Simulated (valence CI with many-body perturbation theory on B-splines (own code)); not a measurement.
## Ac8+ in brief

Computed by configuration interaction combined with many-body perturbation theory (CI+MBPT): three valence electrons over a frozen Dirac-Fock core [Xe] 4f14 5d10, radial functions for each j: 7 s, 7 p, 7 d, 7 f, 4 g, 2 h, with the one-electron correlation potential Σ1, the two-electron term Σ2, the three-electron term Σ3, Breit, model QED; selected CI, second order for the rest, scaled by the run's own slope (own B-spline code, finite nucleus).

No measured levels were compared; by estimate levels hold to about 250 cm⁻¹ or 0.2 % of their energy and the worst to 1 %, as in measured heavy ions of charge 2 to 7; those with d or f electrons hold less well.

Levels are named by their leading jj configuration (3d3/2^4 stands for four electrons in 3d with j = 3/2), which in mixed levels can hold well under half, so a name can repeat and another be missing.

Rates and lifetimes use the calculated energies. Strong lines usually hold to 10 to 20 %, long lifetimes can be off by a factor of two.

Q: What is the ground level?

A: (6s^2 6p1/2) J=1/2, composition 99 % 6s²6p ²P°, g = 0.665.

Q: How well does LS coupling describe the low levels?

A: Among the lowest 20 levels the leading LS term, summed over configurations, holds 71 % on average. For single configurations the figures are 68 % in LS and 84 % in jj coupling. Terms mix most in the J = 7/2 level at 319110 cm⁻¹, where the leading one holds 36 %.

Q: What is the ionisation energy?

A: 115.14 eV; NIST lists 113.9 ± 2.2 eV (theoretical).

Q: Where does the other parity begin?

A: At (6s 6p1/2^2) J=1/2, 140070 cm⁻¹.

Q: Name the longest-lived excited levels whose lifetime is computed, and their main decay.

A: (5f7/2 6s^2) J=7/2 at 191040 cm⁻¹ lives 317 μs, mostly by E2 to (6s^2 6p3/2) J=3/2; (5f7/2 6s 6p3/2) J=11/2 at 387870 cm⁻¹ lives 294 μs, mostly by M1 to (5f7/2 6s 6p1/2) J=9/2; (6s^2 6p3/2) J=3/2 at 75607 cm⁻¹ lives 234 μs, mostly by M1 to (6s^2 6p1/2) J=1/2.

Timing: the run behind this took 63 s of wall time on one thread of Intel Xeon 6975P-C (Granite Rapids). The host was shared with other jobs.
